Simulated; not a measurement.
Species: Fr+. Configuration: [Xe] 4f14 5d10 6s1 6p6 7s1 (not the ground configuration). All-electron calculation, scalar-relativistic Kohn-Sham, PBEsol, spin-polarised, spherical densities, finite nucleus; open shells are filled with parallel spins first (spin-orbit coupling, left out, can overturn this in heavy ions); Fermi nuclear charge, rms radius 5.6951 fm. Program: a radial shooting solver on a logarithmic mesh with Libxc functionals.

Radial electron density D(r) = 4 pi r^2 rho(r):

r (bohr),D(r) (e/bohr),spin D(r)
0.0006781,9.565,0.00172
0.0007957,12.02,0.00215
0.0009338,15.04,0.00268
0.001096,18.73,0.00332
0.001286,23.21,0.00408
0.001509,28.59,0.00498
0.001771,34.96,0.00602
0.002078,42.41,0.00720
0.002439,50.96,0.00850
0.002862,60.56,0.00988
0.003358,71.03,0.0113
0.003941,82.08,0.0125
0.004625,93.19,0.0135
0.005428,103.7,0.0141
0.006369,112.7,0.0139
0.007474,119.5,0.0129
0.008771,123.1,0.0109
0.01029,123.2,0.00806
0.01208,120.1,0.00468
0.01418,115.2,0.00161
0.01663,110.6,0.0000423
0.01952,109.2,0.00130
0.02291,113.8,0.00634
0.02688,125.2,0.0149
0.03155,141.6,0.0245
0.03702,157.9,0.0310
0.04344,167.4,0.0295
0.05098,165.2,0.0183
0.05983,152.7,0.00280
0.07021,138.0,-0.00485
0.08239,132.3,0.00699
0.09592,139.9,0.0343
0.1126,154.3,0.0584
0.1321,159.1,0.0515
0.155,143.6,0.0166
0.1819,115.4,-0.00152
0.2135,95.72,0.0375
0.2505,97.04,0.101
0.294,108.7,0.103
0.345,109.0,0.0289
0.4048,89.55,-0.00333
0.4751,62.13,0.105
0.5575,42.59,0.252
0.6542,34.73,0.235
0.7678,31.52,0.0502
0.901,26.35,-0.0319
1.057,19.01,0.210
1.241,12.55,0.645
1.456,8.618,0.928
1.709,6.541,0.867
2.005,5.020,0.581
2.353,3.495,0.330
2.761,2.124,0.253
3.24,1.176,0.296
3.803,0.6564,0.333
4.463,0.3865,0.295
5.237,0.2163,0.198
6.146,0.1014,0.0988
7.212,0.03715,0.0369
8.463,0.01001,0.00999
9.932,0.001844,0.00184
11.65,0.0002189,0.000219

D(r) has 4 maxima, at r = 0.00958, 0.0459, 0.127, 0.321 bohr, and minima at 0.0189, 0.0811, 0.228 bohr, inside which lie 1.86, 10.91, 30.04 electrons.

Time and hardware: the calculation behind this took 0.32 s on one thread (processor not recorded).
